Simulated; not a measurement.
`C=[CH][Ga]([F])[F]` + HBr → `[F][Ga]([F])[Br]` + `C=C`  (ligand exchange at a Ga–C bond)

Gas-phase electronic energies from the program, PBE0-D4/def2-TZVP geometries. CBS: MP2 limit from def2 TZ/QZ plus the TZ coupled-cluster correction, frozen cores. This one scheme is used for every species. Functionals use def2-TZVPP. HSE06 is defined as in plane-wave codes. For Br, Ga outer-core shells are correlated without core-valence functions, which leaves a few kJ/mol of doubt a bond. Scalar relativity is left out up to krypton. One conformer a species, not always the lowest.

```tsv
level	ΔE (kcal/mol)
HSE06-D4	-25.0
PBE	-23.9
RPA@PBE/def2-TZVPP	-23.2
HF/CBS(def2)	-29.9
```

Q: What does CCSD(T)/CBS give? (Best estimate.)

A: Computed: -24.0 kcal/mol. The listed levels differ from it by -1.0, 0.1, 0.8, -5.9 kcal/mol.

Q: What do rigid-rotor, harmonic-oscillator terms from PBE0-D4/def2-TZVP frequencies (298.15 K, 1 bar) make of the CCSD(T)/CBS value? (An estimate is asked.)

A: The calculation gave: ΔZPE = +2.4 kcal/mol, ΔH = -22.0 kcal/mol, ΔS = -2 J/(mol·K), ΔG = -21.9 kcal/mol.

Largest T1 diagnostic among the species: 0.014.

Leaving LDA and LC-ωPBE aside and taking each functional with its dispersion term where it has one, the values, not all of them listed here, spread over 3.1 kcal/mol, from BHLYP-D4 to BLYP-D4. LDA lies +2.1 kcal/mol from PBE without D4. From PBE to PBE0 (25 % exact exchange), in def2-TZVPP and without D4, ΔE moves by −1.3 kcal/mol.

CCSD(T)/CBS has its own doubt, a few kJ/mol and more with outer-core shells, so smaller differences from it don't rank the levels.

Wall-clock times of runs on species here (2 to 8 atoms): LC-wPBE/def2-TZVPP single point (3 runs), 0.55 to 1.2 s each; PBE0-D4/def2-TZVPP single point (4 runs), 0.5 to 2.2 s each; CCSD(T)/def2-TZVPP single point (4 runs), 0.89 to 30 s each; PBE0-D4/def2-TZVP vibrational analysis (4 runs), 3.5 to 58 s each. They ran on 2 to 4 threads of AMD EPYC 7R13 or Intel Xeon 6975P-C (where recorded). Some hosts were shared, so the times are rough. The program was a development build.
